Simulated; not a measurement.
Values are calculated unless marked as measured or tabulated.
Q: Cm2+, configuration [Rn] 5f8. Level of theory: scalar-relativistic Kohn-Sham, PBE, spin-polarised, spherical densities, finite nucleus; open shells are filled with parallel spins first (spin-orbit coupling, left out, can overturn this in heavy ions); Fermi nuclear charge, rms radius 5.8153 fm; hard spherical wall at 5 bohr (a radial shooting solver on a logarithmic mesh with Libxc functionals). Some entries of the table are withheld. Estimate them.

orbital  occ.  eigenvalue (eV)  r(max) (bohr)  <r> (bohr)
1s down     1        -128710.8       0.007511     0.01280
1s up       1        -128710.8       0.007511     0.01280
2s up       1        -24477.85        0.04519     0.05371
2s down     1        -24477.83        0.04519     0.05371
2p up       3        -20034.07        0.03909     0.05065
2p down     3        -20034.05        0.03909     0.05065
3s up       1        -6274.201         0.1283      0.1387
3s down     1        -6273.531         0.1282      0.1387
3p up       3        -5052.582         0.1321      0.1439
3p down     3        -5051.876         0.1321      0.1439
3d up       5        -4058.287         0.1082      0.1312
3d down     5        -4057.735         0.1082      0.1312
4s up       1        -1646.994         0.2849      0.2989
4s down     1        -1646.567         0.2849      0.2989
4p up       3        -1248.411         0.3065      0.3237
4p down     3        -1248.060         0.3065      0.3237
4d up       5        -870.2887         0.3092      0.3351
4d down     5        -869.8982         0.3092      0.3351
4f up       7        -478.4228         0.2663      0.3275
4f down     7        -477.7876         0.2664      0.3274
5s up       1        -382.3125         0.5858      0.6143
5s down     1        -380.2049         0.5850      0.6129
5p up       3        -256.8251         0.6531      0.6939
5p down     3        -254.0636         0.6518      0.6919
5d up       5        -130.8931         0.7329      0.8078
5d down     5        -127.5438         0.7306      0.8054
6s up       1         -67.3248          1.238       1.354
6s down     1         -64.0827          1.242       1.366
6p up       3         -37.8423          1.494       1.687
6p down     3         -35.4449          1.510       1.717
5f up       7              (1)         0.9269       1.246
5f down     1              (2)         0.9256       1.289
7s up       0         -13.0103          2.864       2.860
6d up       0         -12.6482          2.128       2.396
7s down     0         -12.1461          2.905       2.883
6d down     0         -11.4213          2.189       2.447
7p up       0          -4.3006          3.307       3.069
7p down     0          -3.4615          3.336       3.074

A: 
(1) 5f up eigenvalue (eV): -17.7795
(2) 5f down eigenvalue (eV): -14.4741

Time and hardware: the run behind this took 0.45 s (wall time) on one thread (processor not recorded).
